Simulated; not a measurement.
The same β-hydride elimination along the group Al, Ga, In.

Isolated molecules relaxed with PBE0-D4/def2-TZVP; ΔE leaves out vibrations. CCSD(T)/CBS is the MP2 limit (def2-TZVPP, def2-QZVPP) plus CCSD(T) − MP2 in def2-TZVPP, frozen cores. This one scheme is used for every species. DFT in def2-TZVPP. Elements past krypton have def2 core potentials. For Ga, In outer-core shells are correlated without core-valence functions, which leaves a few kJ/mol of doubt a bond. Scalar relativity is left out up to krypton. Each species was taken in one conformer, which may not be the lowest.

| reaction | CCSD(T)/CBS(def2) (kJ/mol) |
| --- | --- |
| `C[O][AlH][O]C` → `C[O][AlH2]` + `C=O` | 243 |
| `C[O][GaH][O]C` → `C[O][GaH2]` + `C=O` | 168 |
| `C[O][InH][O]C` → `C[O][InH2]` + `C=O` | ? |

Question: Fill in the missing values. (Estimate.)

Answer: Computed: `C[O][InH][O]C` → `C[O][InH2]` + `C=O`: +136.4 kJ/mol.

Largest T1 diagnostic: 0.017, for `C[O][InH2]`.

Wall-clock times of runs on species here: PBE0-D4/def2-TZVP vibrational analysis (7 runs), 4 s to 3.9 min each. They ran on 2 to 4 threads of Arm Neoverse V1 or Arm Neoverse V2 (where recorded). Some shared hosts; development build.
